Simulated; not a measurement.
Cost and result up the ladder for (MeBe-mu-F)2 (C₂H₆Be₂F₂) (12 atoms). The state is a singlet with charge 0. Geometry: r2SCAN-D4/def2-SVP.

```xyz
12

Be    1.129    0.151   -0.089
C     2.792    0.327   -0.243
F    -0.161    0.988   -0.514
Be   -1.132   -0.113    0.111
C    -2.793   -0.324    0.243
F     0.158   -0.948    0.541
H     3.095    1.353   -0.514
H     3.204   -0.336   -1.027
H     3.332    0.063    0.684
H    -3.182   -1.005   -0.537
H    -3.087   -0.775    1.208
H    -3.357    0.619    0.139
```

The program on 4 threads of Arm Neoverse V1 on a shared host. Times are rough, and most runs start from the orbitals of an earlier one. ωB97M-V/def2-TZVP serves as the yardstick here, not as an exact answer. Differences are given only for rows in sets of like size (and for xTB, whose basis is part of the method), since another set adds its own error. Binding counts from free atoms at the same level (Be singlet, C triplet, F doublet, H doublet; other spins of the atoms weren't run), without zero-point energy or a counterpoise term.

B3LYP takes the VWN-RPA correlation. Correlated methods freeze 4 core orbitals.

Correlated methods converge slowly with the basis.

```csv
level,functions,wall time,binding energy per atom (eV),difference from ωB97M-V/def2-TZVP (eV)
HF/STO-3G,36,0.15 s,3.78,–
HF/6-31G,66,0.3 s,3.04,–
B3LYP-D4/6-31G,66,0.9 s,3.97,–
PBE0-D4/def2-SVP,104,1.2 s,4.01,–
LDA (SPW92)/def2-TZVP,198,1.3 s,4.48,0.50
PBE-D4/def2-TZVP,198,1.7 s,4.04,0.06
PBE0-D4/def2-TZVP,198,2.2 s,3.98,0.00
BHLYP-D4/def2-TZVP,198,2.4 s,3.89,-0.09
CAM-B3LYP-D4/def2-TZVP,198,3 s,4.02,0.04
r2SCAN-D4/def2-TZVP (with forces),198,3.7 s,4.01,0.03
r2SCANh-D4/def2-TZVP,198,3.8 s,3.99,0.01
ωB97X-V/def2-TZVP,198,6.5 s,3.97,-0.01
ωB97M-V/def2-TZVP,198,7.5 s,3.98,0.00
CCSD(T)/def2-TZVP,198,1.9 min,3.81,-0.17
```
